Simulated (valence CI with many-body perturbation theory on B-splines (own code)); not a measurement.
**Energy levels of Bk66+**

Computed by relativistic CI+MBPT: three valence electrons over a frozen Dirac-Fock core [Ar] 3d10, a basis of 11 s, 11 p, 9 d, 7 f, 5 g, 2 h, 1 i functions for each j, with the one-electron correlation potential Σ1, the two-electron term Σ2, the three-electron term Σ3, Breit, model QED; selected CI, second order for the rest (own B-spline code, finite nucleus).

The last digits are not significant, and no measured levels were compared; by estimate large intervals hold to a few tenths of a per cent, small ones and those within an open d or f shell to about a per cent.

Levels 1 to 45 of 71, with energies above the lowest level, (4s^2 4p1/2) J=1/2. "Leading %" is the weight of the configuration and term that name the level; weights of strongly mixed levels are sums over their largest components and can fall short. In the jj column 3d3/2^4 stands for four electrons in 3d with j = 3/2. Lifetimes count E1, E2, E3, M1 and M2 decay at the calculated energies, and are blank where another channel may lead or the interval is too uncertain; long ones can be off by a factor of two.

```tsv
No.	Configuration	Term	J	E (Ry)	Leading %	Leading jj	Lifetime
1	4s2.4p	2P°	1/2	0.000	100	4s^2 4p1/2 (100 %)	
2	4s.4p2	4P	1/2	12.004	49	4s 4p1/2^2 (100 %)	12.0 ps
3	4s2.4p	2P°	3/2	31.063	99	4s^2 4p3/2 (99 %)	1.02 ns
4	4s.4p2	4P	3/2	41.502	88	4s 4p1/2 4p3/2 (100 %)	15.0 ps
5	4s.4p2	2D	5/2	42.462	64	4s 4p1/2 4p3/2 (99 %)	27.9 ps
6	4s.4p2	2D	3/2	43.705	56	4s 4p1/2 4p3/2 (95 %)	237 fs
7	4s.4p2	2P	1/2	43.898	68	4s 4p1/2 4p3/2 (99 %)	136 fs
8	4s2.4d	2D	3/2	49.283	95	4s^2 4d3/2 (95 %)	98.8 fs
9	4s2.4d	2D	5/2	55.311	98	4s^2 4d5/2 (98 %)	909 fs
10	4p3	2P°	3/2	55.631	46	4p1/2^2 4p3/2 (94 %)	330 fs
11	4s.4p.4d	4F°	3/2	58.801	76	4s 4p1/2 4d3/2 (98 %)	3.05 ps
12	4s.4p.4d	4F°	5/2	59.716	40	4s 4p1/2 4d3/2 (99 %)	10.7 ps
13	4s.4p.4d	4D°	1/2	61.121	54	4s 4p1/2 4d3/2 (100 %)	105 fs
14	4s.4p.4d	2P°	3/2	61.393	31	4s 4p1/2 4d3/2 (95 %)	88.2 fs
15	4s.4p.4d	4P°	5/2	65.888	39	4s 4p1/2 4d5/2 (100 %)	935 fs
16	4s.4p.4d	2F°	7/2	66.623	39	4s 4p1/2 4d5/2 (98 %)	1.11 ps
17	4s.4p.4d	2F°	5/2	67.259	51	4s 4p1/2 4d5/2 (99 %)	1.00 ps
18	4s.4p.4d	2P°	3/2	67.431	39	4s 4p1/2 4d5/2 (96 %)	621 fs
19	4p2.4d	2D	3/2	72.571	42	4p1/2^2 4d3/2 (99 %)	3.35 ps
20	4s.4p2	4P	5/2	73.092	63	4s 4p3/2^2 (99 %)	531 fs
21	4s2.4f	2F°	5/2	73.807	99	4s^2 4f5/2 (99 %)	1.43 ps
22	4s.4p2	2S	1/2	74.914	68	4s 4p3/2^2 (99 %)	191 fs
23	4s.4p2	2P	3/2	75.248	59	4s 4p3/2^2 (99 %)	92.4 fs
24	4s2.4f	2F°	7/2	75.790	98	4s^2 4f7/2 (98 %)	2.06 ps
25	4p2.4d	2D	5/2	79.502	35	4p1/2^2 4d5/2 (97 %)	958 fs
26	4s.4p.4f	4G	5/2	84.295	66	4s 4p1/2 4f5/2 (99 %)	1.17 ps
27	4s.4p.4f	4G	7/2	85.057	40	4s 4p1/2 4f5/2 (98 %)	1.32 ps
28	4s.4p.4f	2D	5/2	85.547	29	4s 4p1/2 4f5/2 (98 %)	1.24 ps
29	4s.4p.4f	4F	3/2	85.601	48	4s 4p1/2 4f5/2 (99 %)	1.03 ps
30	4p3	4S°	3/2	86.234	54	4p1/2 4p3/2^2 (98 %)	102 fs
31	4p3	2D°	5/2	86.368	92	4p1/2 4p3/2^2 (92 %)	150 fs
32	4s.4p.4f	4D	7/2	86.440	38	4s 4p1/2 4f7/2 (99 %)	2.22 ps
33	4s.4p.4f	2G	9/2	87.224	40	4s 4p1/2 4f7/2 (100 %)	2.42 ps
34	4p3	2P°	1/2	87.243	94	4p1/2 4p3/2^2 (94 %)	128 fs
35	4s.4p.4f	2G	7/2	87.487	44	4s 4p1/2 4f7/2 (98 %)	2.03 ps
36	4s.4p.4f	2D	5/2	87.649	42	4s 4p1/2 4f7/2 (95 %)	1.58 ps
37	4s.4p.4d	4D°	3/2	90.785	44	4s 4p3/2 4d3/2 (99 %)	130 fs
38	4s.4p.4d	4P°	1/2	90.806	83	4s 4p3/2 4d3/2 (99 %)	146 fs
39	4s.4p.4d	4D°	5/2	90.844	45	4s 4p3/2 4d3/2 (95 %)	113 fs
40	4s.4p.4d	4F°	7/2	91.267	43	4s 4p3/2 4d3/2 (97 %)	144 fs
41	4s.4p.4d	2D°	3/2	92.570	60	4s 4p3/2 4d3/2 (95 %)	71.6 fs
42	4s.4p.4d	2F°	5/2	93.103	65	4s 4p3/2 4d3/2 (96 %)	61.9 fs
43	4s.4p.4d	2P°	1/2	93.212	70	4s 4p3/2 4d3/2 (95 %)	61.8 fs
44	4s.4p.4d	4F°	9/2	95.833	100	4s 4p3/2 4d5/2 (100 %)	2.29 ns
45	4s.4p.4d	2D°	5/2	97.049	45	4s 4p3/2 4d5/2 (99 %)	483 fs
```

The ionisation energy to 4s2 1S_0 of the next ion comes out as 5037.5 eV (NIST: 5040 ± 40 eV (theoretical)). All 71 levels together are meant to be complete up to 113.182 Ry.

Timing: the run behind this took 2.1 min on one thread of Arm Neoverse V1. The host was shared with other jobs, which can slow a run.
